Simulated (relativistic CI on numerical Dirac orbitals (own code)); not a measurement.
## Calculated levels, Db63+

Calculated at this level of theory: Dirac-Coulomb-Breit CI, separate exchange-only KLI orbitals for each configuration, model QED, unscaled Slater integrals (own radial code, finite nucleus).

Configurations in the expansion (outside the closed core [Ar] 3d10): 4s²4p⁶4d⁶, 4s²4p⁶4d⁵4f, 4s²4p⁵4d⁷, 4s²4p⁵4d⁶4f, 4s4p⁶4d⁷, 4s4p⁶4d⁶4f, 4s²4p⁶4d⁵5s, 4s²4p⁶4d⁴4f5s, 4s²4p⁶4d⁵5d, 4s²4p⁶4d⁵6s, 4s4p⁶4d⁶5s, 4p⁶4d⁸, 4p⁵4d⁹, 4p⁵4d⁸4f, 4s²4p⁶4d⁴5s², 4s²4p⁶4d³4f5s², 4s²4p⁵4d⁴4f5s², 4s4p⁶4d⁴4f5s². Double excitations out of closed p, d and f shells are left out; levels of such configurations are missing from the list, as are those of other unlisted configurations, and high levels can miss mixing partners.

The lowest level is 4s²4p⁶4d⁶ ³F4, with 42 % of that term; Hund's rules for 4s²4p⁶4d⁶ give ⁵D with J = 4, of which the calculation keeps J, while another term leads.

```tsv
No.	Configuration	Term	J	E (Ry)	%	Next component (%)	Lifetime (s)
1	4s²4p⁶4d⁶	³F	4	0.0000	42	23 ⁵D	
2	4s²4p⁶4d⁶	³P	2	0.4139	35	23 ³D	3.86e+01
3	4s²4p⁶4d⁶	³P	0	1.4890	59	31 ¹S	8.45e-02
4	4s²4p⁶4d⁶	⁵D	3	7.8557	53	29 ³F	6.41e-08
5	4s²4p⁶4d⁶	⁵D	4	7.8653	46	23 ³H	7.40e-08
6	4s²4p⁶4d⁶	⁵D	1	8.1279	39	31 ³P	5.48e-08
7	4s²4p⁶4d⁶	³G	5	8.2677	62	37 ³H	3.38e-07
8	4s²4p⁶4d⁶	³H	6	8.2699	62	37 ¹I	3.66e-04
9	4s²4p⁶4d⁶	³F	2	8.6561	46	27 ³P	1.19e-07
10	4s²4p⁶4d⁶	³D	3	8.7406	34	24 ³G	2.10e-07
11	4s²4p⁶4d⁶	³P	0	9.1368	53	41 ¹S	9.69e-06
12	4s²4p⁶4d⁶	³P	1	9.4676	75	19 ³D	1.50e-07
13	4s²4p⁶4d⁶	¹G	4	9.4739	50	25 ³F	4.40e-06
14	4s²4p⁶4d⁶	³F	3	9.5278	59	35 ¹F	3.08e-07
15	4s²4p⁶4d⁶	¹D	2	9.5580	30	25 ³P	8.55e-07
16	4s²4p⁶4d⁶	⁵D	2	15.9922	66	20 ³P	3.23e-08
17	4s²4p⁶4d⁶	⁵D	0	16.1345	67	30 ¹S	2.88e-08
18	4s²4p⁶4d⁶	³H	4	16.2689	41	33 ³F	4.23e-08
19	4s²4p⁶4d⁶	⁵D	3	16.3923	38	18 ³G	4.37e-08
20	4s²4p⁶4d⁶	³H	5	16.4871	62	37 ³G	6.96e-08
21	4s²4p⁶4d⁶	¹I	6	16.6496	62	37 ³H	1.24e-07
22	4s²4p⁶4d⁶	³F	3	16.8543	43	34 ³G	6.27e-08
23	4s²4p⁶4d⁶	³D	1	16.8884	51	37 ³P	5.11e-08
24	4s²4p⁶4d⁶	¹G	4	17.0248	47	40 ³G	8.93e-08
25	4s²4p⁶4d⁶	³F	2	17.1045	35	30 ³P	7.82e-08
26	4s²4p⁶4d⁶	³F	2	17.7447	62	24 ³P	4.96e-08
27	4s²4p⁶4d⁶	³F	4	17.9440	62	33 ¹G	8.29e-08
28	4s²4p⁶4d⁶	¹D	2	18.7726	71	12 ³P	9.88e-08
29	4s²4p⁶4d⁶	¹S	0	19.7329	76	22 ³P	7.72e-08
30	4s²4p⁶4d⁶	³P	1	24.5097	56	44 ⁵D	2.16e-08
31	4s²4p⁶4d⁵4f	³H°	4	24.8810	22	20 ³G°	7.68e-11
32	4s²4p⁶4d⁵4f	³G°	3	25.0525	20	20 ³F°	7.60e-11
33	4s²4p⁶4d⁶	¹G	4	25.1138	33	25 ³F	3.26e-08
34	4s²4p⁶4d⁵4f	³F°	2	25.2452	25	18 ³D°	3.43e-10
35	4s²4p⁶4d⁶	³P	2	25.3925	26	25 ¹D	3.33e-08
36	4s²4p⁶4d⁶	³F	3	25.4964	35	22 ¹F	3.45e-08
37	4s²4p⁶4d⁵4f	³H°	5	25.5188	19	18 ³I°	3.31e-08
38	4s²4p⁶4d⁵4f	³D°	1	25.6459	25	23 ⁵D°	5.87e-11
39	4s²4p⁶4d⁵4f	³P°	0	25.7686	46	38 ⁵D°	5.68e-09
40	4s²4p⁶4d⁵4f	³F°	4	27.8192	26	17 ³G°	1.43e-11
41	4s²4p⁶4d⁵4f	³H°	6	27.9839	30	25 ⁵G°	2.04e-09
42	4s²4p⁶4d⁵4f	³D°	2	28.2076	21	15 ³P°	1.04e-11
43	4s²4p⁶4d⁵4f	³G°	5	28.5423	20	13 ³H°	3.07e-12
44	4s²4p⁶4d⁵4f	³F°	3	28.7173	17	17 ³D°	3.89e-12
45	4s²4p⁵4d⁷	⁵G°	6	29.5514	55	36 ³H°	3.71e-11
46	4s²4p⁶4d⁵4f	³D°	1	29.6890	28	22 ³P°	2.94e-12
47	4s²4p⁵4d⁷	³P°	0	29.9379	59	33 ¹S°	3.70e-11
48	4s²4p⁵4d⁷	³G°	5	30.1803	33	25 ⁵F°	1.71e-12
49	4s²4p⁵4d⁷	³D°	3	30.2138	40	14 ³F°	3.05e-12
50	4s²4p⁵4d⁷	³F°	4	30.8052	48	20 ⁵D°	4.43e-12
51	4s²4p⁵4d⁷	³P°	2	30.8703	31	24 ¹D°	5.10e-12
52	4s²4p⁵4d⁷	³F°	4	31.0978	34	15 ⁵D°	2.06e-12
53	4s²4p⁵4d⁷	³P°	2	31.1385	26	18 ¹D°	1.99e-12
54	4s²4p⁵4d⁷	³D°	3	31.2780	26	12 4s²4p⁶4d⁵4f ³D°	1.69e-12
55	4s²4p⁵4d⁷	³P°	1	31.6506	20	14 ¹P°	1.68e-12
56	4s²4p⁵4d⁷	³D°	3	31.6625	45	12 ³F°	3.89e-12
57	4s²4p⁵4d⁷	¹P°	1	32.3479	24	22 ³D°	2.28e-12
58	4s²4p⁶4d⁵4f	³H°	4	32.5327	21	20 ⁵I°	1.15e-10
59	4s²4p⁶4d⁵4f	³G°	3	32.6106	21	18 ⁵F°	4.11e-11
60	4s²4p⁶4d⁵4f	⁷F°	2	32.7200	22	21 ³F°	3.50e-11
61	4s²4p⁶4d⁵4f	³D°	1	32.8416	25	22 ⁷F°	7.91e-12
62	4s²4p⁶4d⁵4f	⁵D°	0	32.8494	31	28 ⁷F°	7.59e-11
63	4s²4p⁶4d⁵4f	³H°	5	32.8573	24	22 ⁵I°	8.92e-11
64	4s²4p⁶4d⁵4f	³I°	6	32.8626	29	29 ³K°	1.37e-10
65	4s²4p⁶4d⁵4f	³I°	5	32.9637	19	18 ³G°	1.97e-10
66	4s²4p⁶4d⁵4f	⁵H°	3	33.0132	22	21 ⁵G°	1.69e-11
67	4s²4p⁶4d⁵4f	³G°	4	33.0682	21	19 ⁵H°	4.74e-11
68	4s²4p⁶4d⁵4f	⁵G°	2	33.0855	45	18 ³F°	1.98e-10
69	4s²4p⁶4d⁵4f	³K°	7	33.1183	31	21 ³L°	6.24e-10
70	4s²4p⁶4d⁵4f	³F°	3	33.2329	24	15 ³G°	8.49e-11
```

Energies count from the lowest computed level; ° marks odd parity; lifetimes are radiative, by E1, M1, E2, M2, E3 decay to levels of this space only.

The mean weight of the leading LS term, summed over parents, in these 70 levels is 39 %, and that of the leading jj configuration (from the same eigenvectors) 94 %, so jj coupling describes them better and the LS labels are nominal.

At this charge energies of transitions that change n are usually good to better than 1 %, and those within a shell (Δn = 0) to a few per cent.

LS names give the leading component of a level, which can be under half, so a name can repeat, a term be missing and a line seem to break the LS rules.

Timing: the calculation behind this took 13 s (wall time) on one thread of Intel Xeon Platinum 8375C (Ice Lake). The host was shared with other jobs, which can slow a run.
